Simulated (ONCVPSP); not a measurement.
# BLYP ONCV dataset for Tb (Z = 65), scalar-relativistic all-electron reference.

Input for ONCVPSP 4.0.1:

```
# ATOM AND REFERENCE CONFIGURATION
# atsym  z   nc   nv     iexc    psfile
  Tb 65.00    9    5  -106131      upf
#
#   n    l    f
    1    0    2.00
    2    0    2.00
    2    1    6.00
    3    0    2.00
    3    1    6.00
    3    2   10.00
    4    0    2.00
    4    1    6.00
    4    2   10.00
    4    3    9.00
    5    0    2.00
    5    1    6.00
    5    2    1.00
    6    0    1.00
#
# PSEUDOPOTENTIAL AND OPTIMIZATION
# lmax
    3
#
#   l,   rc,      ep,       ncon, nbas, qcut
    0    2.05    0.00    4    8    5.50
    1    2.30    0.00    4    8    4.90
    2    2.80    0.00    4    8    4.00
    3    1.30    0.00    4    9   15.40
#
# LOCAL POTENTIAL
# lloc, lpopt,  rc(5),   dvloc0
    4    5    0.85    0.00
#
# VANDERBILT-KLEINMAN-BYLANDER PROJECTORs
# l, nproj, debl
    0    2    4.00
    1    3    0.60
    2    2    1.90
    3    2    2.30
#
# MODEL CORE CHARGE
# icmod, fcfact, rcfact
    2    0.20    1.15
#
# LOG DERIVATIVE ANALYSIS
# epsh1, epsh2, depsh
   -3.00    5.00    0.02
#
# OUTPUT GRID
# rlmax, drl
    6.00    0.01
#
# TEST CONFIGURATIONS
# ncnf
    4
# nvcnf
#   n    l    f
    5
    4    3    9.00
    5    0    2.00
    5    1    6.00
    5    2    0.00
    6    0    2.00
#
    5
    4    3    9.00
    5    0    2.00
    5    1    6.00
    5    2    0.00
    6    0    1.00
#
    5
    4    3    9.00
    5    0    2.00
    5    1    6.00
    5    2    0.00
    6    0    0.00
#
    5
    4    3    9.00
    5    0    2.00
    5    1    6.00
    5    2    0.50
    6    0    1.50
#
```

Command:

```bash
oncvpsp.x < Tb.dat > Tb.out
```

Resulting log (shortened: citation, most of the input echo, consistency checks and plot data are left out):

```
ONCVPSP  (Optimized Norm-Conservinng Vanderbilt PSeudopotential)
scalar-relativistic version 4.0.1

LXC   Exchange
LXC     Becke 88 (GGA)
LXC   Correlation
LXC     Lee, Yang & Parr (GGA)
LXC     [1] C. Lee, W. Yang, and R. G. Parr,  Phys. Rev. B 37, 785 (1988)

sratom123: lschfb convergence ERROR n,l,iter=   4   3   4
```

The run stopped because the all-electron bound-state solver failed for one shell.

The run took about 0.07 s on one core of a shared server CPU.
